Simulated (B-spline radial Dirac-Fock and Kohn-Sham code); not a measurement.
Method: Dirac-Fock (average of configuration) total-energy differences with a finite nucleus, the Breit interaction including its frequency dependence, and self-energy and vacuum-polarisation corrections. Computed with a radial atomic solver. Free atoms and ions in their tabulated ground configurations, energies from the vacuum level.

Question: Order these levels by binding energy, lowest first.
A. Ge⁺ 3s
B. Po²⁺ 5s
C. Am⁷⁺ 5d5/2
D. Pa⁵⁺ 5d3/2
E. Pu⁶⁺ 5d5/2
F. Po⁴⁺ 4f7/2

Answer: D (162.3 eV), E (190.8 eV), A (203.6 eV), B (210.7 eV), C (217.5 eV), F (228.4 eV).
